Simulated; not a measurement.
```yaml
crystal:
  periodic: [false, false, false]
  atoms:
    - {symbol: C, position_ang: [-1.254365, 1.953622, -0.111335]}
    - {symbol: O, position_ang: [-1.351352, 0.715613, 0.362723]}
    - {symbol: In, position_ang: [0.572485, -0.283037, 0.143483]}
    - {symbol: C, position_ang: [1.235393, -2.296567, 0.596919]}
    - {symbol: F, position_ang: [1.624279, 0.311395, -1.254099]}
    - {symbol: H, position_ang: [-0.643015, 2.501925, -0.625816]}
    - {symbol: H, position_ang: [-1.504075, 2.487352, 0.779923]}
    - {symbol: H, position_ang: [-2.265167, 2.143083, -0.477221]}
    - {symbol: H, position_ang: [1.262741, -2.453774, 1.552016]}
    - {symbol: H, position_ang: [2.308624, -2.327453, 0.414592]}
    - {symbol: H, position_ang: [0.112947, -3.127089, 0.197226]}
basis:
  gaussian: {orbitals: STO-3G, fitting: {mean_field: def2-universal-jkfit}}
magnetization: {spin_polarized: true, initial_magnetization: 2}
hamiltonian: {xc: {name: CCSD(T)}}
```

```sh
$ dft run in.yaml --threads 4 --pin off --events-out ev --progress --plain --max-ram 10444MiB
```

Shortened log:

```
Error: YAML parse error: error: line 18 column 19: hamiltonian.xc: no functional is named "CCSD(T)"; the names, which are not case-sensitive, are SVWN5, SPW92, PBE, PBE0, PBEsol, revPBE, revPBE0, RPBE, rPW86-PBE, HSE06, wPBEh, LC-wPBE, HISS, HF, BLYP, B3LYP, B3LYP5, BHLYP, CAM-B3LYP, r2SCAN, r2SCANh, r2SCAN0, r2SCAN50, B97, wB97, wB97X, wB97X-V, B97M-V, wB97M-V, B2PLYP, B2GP-PLYP, PBE0-DH, PBE-QIDH
16 |   gaussian: {orbitals: STO-3G, fitting: {mean_field: def2-universal-jkfit}}
17 | magnetization: {spin_polarized: true, initial_magnetization: 2}
18 | hamiltonian: {xc: {name: CCSD(T)}}
```

In this input the method's name isn't one that the program takes here. The program refused the input.
